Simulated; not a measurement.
Reactions of C2H4BFO2 (`CC(=O)OBF`).

Isolated molecules relaxed with PBE0-D4/def2-TZVP; ΔE leaves out vibrations. CBS: MP2 limit from def2 TZ/QZ plus the TZ coupled-cluster correction, frozen cores. This one scheme is used for every species. Functionals use def2-TZVPP. For Ge, Se outer-core shells are correlated without core-valence functions, which leaves a few kJ/mol of doubt a bond. Scalar relativity is left out up to krypton. Each species was taken in one conformer, which may not be the lowest.

```csv
reaction,CCSD(T)/CBS(def2) (kcal/mol)
`CC(=O)OBF` + `[NH2][GeH2][OH]` → `[NH2][GeH2][O]BF` + `CC(=O)O`,-12.2
`CC(=O)OBF` + `C#C[SeH]` → `C#C[Se]BF` + `CC(=O)O`,10.0
`CC(=O)OBF` + `C=C(N)[SiH3]` → `C=C([SiH3])NBF` + `CC(=O)O`,?
`CC(=O)OBF` + `OB(F)F` → `CC(=O)OB(F)F` + `OBF`,1.1
`CC(=O)OBF` + `CC[SiH3]` → `CC([SiH3])BF` + `CC(=O)O`,22.8
```

(1) Fill in the missing values. (Best estimate.)

Largest T1 diagnostic: 0.015, for `CC(=O)OBF`.

Results:

(1) Computed: `CC(=O)OBF` + `C=C(N)[SiH3]` → `C=C([SiH3])NBF` + `CC(=O)O`: -5.4 kcal/mol.

Wall times of runs on species here: PBE0-D4/def2-TZVP vibrational analysis (12 runs), 20 s to 2.8 min each. They ran on 2 to 4 threads of various AMD EPYC, Arm Neoverse and Intel Xeon processors (where recorded). Some shared hosts; development build.
